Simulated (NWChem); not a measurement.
System: CH4N2OSi; SMILES N[Si@H]1N=CO1

Input file for NWChem:

```
start job
memory heap 200 mb stack 900 mb global 1100 mb
geometry units angstroms noautosym nocenter noautoz
  N     -0.087440     1.845154    -0.511974
  Si    -0.172548     0.402708     0.364771
  N     -1.033126    -0.979840    -0.337566
  C      0.114476    -1.554408    -0.269520
  O      1.133022    -0.784305     0.184256
  H      0.087910     2.743727    -0.081135
  H     -0.065856     1.877721    -1.524008
  H     -0.358353     0.731778     1.796332
  H      0.356773    -2.598186    -0.528572
end
basis spherical
  N library def2-svp
  Si library def2-svp
  C library def2-svp
  O library def2-svp
  H library def2-svp
end
dft
  xc m06-2x
  iterations 150
end
cosmo
  do_cosmo_smd true
  solvent acetone
end
task dft energy
```

Parts of the log:

```
             Northwest Computational Chemistry Package (NWChem) 7.3.0
             --------------------------------------------------------

                             Geometry "geometry" -> ""
                             -------------------------

 Output coordinates in angstroms (scale by  1.889725989 to convert to a.u.)

  No.       Tag          Charge          X              Y              Z
 ---- ---------------- ---------- -------------- -------------- --------------
    1 N                    7.0000    -0.08744000     1.84515400    -0.51197400
    2 Si                  14.0000    -0.17254800     0.40270800     0.36477100
    3 N                    7.0000    -1.03312600    -0.97984000    -0.33756600
    4 C                    6.0000     0.11447600    -1.55440800    -0.26952000
    5 O                    8.0000     1.13302200    -0.78430500     0.18425600
    6 H                    1.0000     0.08791000     2.74372700    -0.08113500
    7 H                    1.0000    -0.06585600     1.87772100    -1.52400800
    8 H                    1.0000    -0.35835300     0.73177800     1.79633200
    9 H                    1.0000     0.35677300    -2.59818600    -0.52857200

 Effective nuclear repulsion energy (a.u.)     229.9036456982

                                 NWChem DFT Module
                                 -----------------

 Summary of "ao basis" -> "ao basis" (spherical)
 ------------------------------------------------------------------------------
       Tag                 Description            Shells   Functions and Types
 ---------------- ------------------------------  ------  ---------------------
 N                          def2-svp                 6       14   3s2p1d
 Si                         def2-svp                 8       18   4s3p1d
 C                          def2-svp                 6       14   3s2p1d
 O                          def2-svp                 6       14   3s2p1d
 H                          def2-svp                 3        5   2s1p

 in cosmo_initialize ...
 calling solv_data for solv:acetone

 solvent parameters
 solvname_short: acetone
 solvname_long:  acetone
 dielec:       20.4930
 dielecinf:     1.8463
 nonaqueous SMD model solvent descriptors
 dielec:       20.4930
 sola:          0.0400
 solb:          0.4900
 solc:          0.0000
 solg:         33.7700
 solh:          0.0000
 soln:          1.3588

[...]

                                COSMO-SMD solvation results
                                ---------------------------

             internal energy in gas <Psi(g)|H|Psi(g)> =      -514.404550514808
         internal energy in solvent <Psi(s)|H|Psi(s)> =      -514.402854728457
                               delta internal energy  =         0.001695786351 (    1.06 kcal/mol)
   total free energy in solvent <Psi(s)|H+V/2|Psi(s)> =      -514.418703553215
 polarization energy contribution <Psi(s)|V/2|Psi(s)> =        -0.015848824758 (   -9.95 kcal/mol)
    total free energy in solvent including G(SMD-CDS) =      -514.416676948553
                       G(SMD-CDS) energy contribution =         0.002026604663 (    1.27 kcal/mol)
     1 M fixed-concentration free energy of solvation =        -0.012126433744 (   -7.61 kcal/mol)

                       DFT Final Molecular Orbital Analysis
                       ------------------------------------

 Vector   21  Occ=2.000000D+00  E=-3.526946D-01
              MO Center= -1.7D-01,  9.0D-01, -3.3D-01, r^2= 3.0D+00
   Bfn.  Coefficient  Atom+Function         Bfn.  Coefficient  Atom+Function
  ----- ------------  ---------------      ----- ------------  ---------------
     4      0.451168  1 N  px                 7     -0.389527  1 N  px
    66      0.192390  5 O  pz                69      0.162780  5 O  pz
    36     -0.155826  3 N  px                39      0.121304  3 N  px
    37     -0.120668  3 N  py                38      0.119284  3 N  pz
    35     -0.116317  3 N  s                 52     -0.107465  4 C  pz

 Vector   22  Occ=2.000000D+00  E=-3.422321D-01
              MO Center= -3.8D-01, -9.4D-01, -2.4D-01, r^2= 2.1D+00
   Bfn.  Coefficient  Atom+Function         Bfn.  Coefficient  Atom+Function
  ----- ------------  ---------------      ----- ------------  ---------------
    38      0.371471  3 N  pz                41     -0.292208  3 N  pz
    64     -0.274359  5 O  px                36      0.221219  3 N  px
    67     -0.221200  5 O  px                66      0.196013  5 O  pz
    39     -0.174963  3 N  px                69      0.167959  5 O  pz
    35      0.140634  3 N  s                 37      0.132539  3 N  py

 Vector   23  Occ=2.000000D+00  E=-3.316968D-01
              MO Center= -2.0D-01, -2.5D-01, -1.9D-01, r^2= 3.3D+00
   Bfn.  Coefficient  Atom+Function         Bfn.  Coefficient  Atom+Function
  ----- ------------  ---------------      ----- ------------  ---------------
     4      0.296469  1 N  px                66     -0.283389  5 O  pz
    37      0.258550  3 N  py                 7     -0.243776  1 N  px
    36      0.243911  3 N  px                69     -0.241150  5 O  pz
    39     -0.202059  3 N  px                40     -0.187570  3 N  py
    65      0.145794  5 O  py                38     -0.142784  3 N  pz

 Vector   24  Occ=0.000000D+00  E= 3.759531D-02
              MO Center= -1.2D-01, -9.6D-01, -1.5D-01, r^2= 3.0D+00
   Bfn.  Coefficient  Atom+Function         Bfn.  Coefficient  Atom+Function
  ----- ------------  ---------------      ----- ------------  ---------------
    55      0.611477  4 C  pz                27     -0.524846  2 Si pz
     3     -0.483897  1 N  s                 52      0.469140  4 C  pz
    86      0.425268  8 H  s                 41     -0.330369  3 N  pz
    26      0.270441  2 Si py                38      0.253826  3 N  pz
    25      0.205072  2 Si px                76      0.170787  6 H  s

[...]
```

Level: M06-2X/def2-SVP, SMD on the gas-phase geometry. All runs use the structure optimised with PBE0/def2-SVP. Solvent: acetone.
